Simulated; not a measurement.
At, 85 electrons, occupied as [Hg] 6p5. Calculated with a radial shooting solver on a logarithmic mesh with Libxc functionals: scalar-relativistic Kohn-Sham, LDA (Slater exchange, VWN5 correlation), spin-polarised, spherical densities, point nucleus; open shells are filled with parallel spins first (spin-orbit coupling, left out, can overturn this in heavy ions).

Radial electron density D(r) = 4 pi r^2 rho(r):

r (bohr)  D(r) (e/bohr)   spin D(r)
0.003727          72.77  0.00000982
0.004409          84.21   0.0000614
0.005215          95.44    0.000155
0.006169          105.6    0.000315
0.007298          113.6    0.000580
0.008633          118.6     0.00100
0.01021           119.9     0.00165
0.01208           117.6     0.00259
0.01429           112.8     0.00390
0.0169            107.9     0.00561
0.02              106.1     0.00763
0.02365           110.4     0.00969
0.02798           122.1      0.0113
0.03284           138.2      0.0117
0.03884           154.5      0.0101
0.04595           162.8     0.00646
0.05436           158.5     0.00166
0.0643            144.2    -0.00164
0.07606           130.6   -0.000139
0.08998           129.3     0.00738
0.1064            141.5      0.0171
0.1259            153.4      0.0206
0.1489            147.5      0.0129
0.1762            122.0     0.00115
0.2084            96.04     0.00205
0.2465            89.82      0.0217
0.2916            100.4      0.0396
0.345             105.2      0.0300
0.4081            89.80     0.00361
0.4789            64.12     0.00483
0.5665            42.44      0.0526
0.6702            32.75      0.0998
0.7928            29.13      0.0820
0.9378            24.50      0.0126
1.109             17.86     -0.0110
1.312             11.78      0.0872
1.552             7.830       0.277
1.836             5.630       0.450
2.172             4.190       0.513
2.57              2.949       0.450
3.04              1.847       0.314
3.596            0.9966       0.176
4.254            0.4517      0.0783
5.032            0.1674      0.0271
5.952           0.04908     0.00700
6.985           0.01187     0.00141
8.263          0.001977    0.000173
9.775         0.0002311   0.0000117

D(r) has 4 maxima, at r = 0.00997, 0.0474, 0.131, 0.331 bohr, and minima at 0.0195, 0.0837, 0.237 bohr, inside which lie 1.86, 10.92, 30.10 electrons.

The calculation behind this took 0.37 s (wall time) on one thread (processor not recorded).
